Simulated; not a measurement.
Values are calculated unless marked as measured or tabulated.
All-electron atom: Th55+ in [Ar] 3d10 4s2 4p5. Level of theory: Dirac Kohn-Sham, BLYP, spin-unpolarised, spherical densities, finite nucleus; open shells fill j = l - 1/2 first; Fermi nuclear charge, rms radius 5.7848 fm (a radial shooting solver on a logarithmic mesh with Libxc functionals).

Spin-orbit splittings of the eigenvalues, e(l+1/2) - e(l-1/2), with zeta = 2 splitting/(2l+1) and mean radii in bohr:

| shell | occ. | splitting (eV) | zeta (eV) | <r> j=l-1/2 | <r> j=l+1/2 |
|---|---|---|---|---|---|
| 2p | 6 | 3441 | 2294 | 0.04740 | 0.05731 |
| 3p | 6 | 816.6 | 544.4 | 0.1408 | 0.1576 |
| 3d | 10 | 169.9 | 67.97 | 0.1357 | 0.1407 |
| 4p | 5 | 275.7 | 183.8 | 0.2945 | 0.3188 |

Timing: the calculation behind this took 0.09 s of wall time on one thread (processor not recorded).
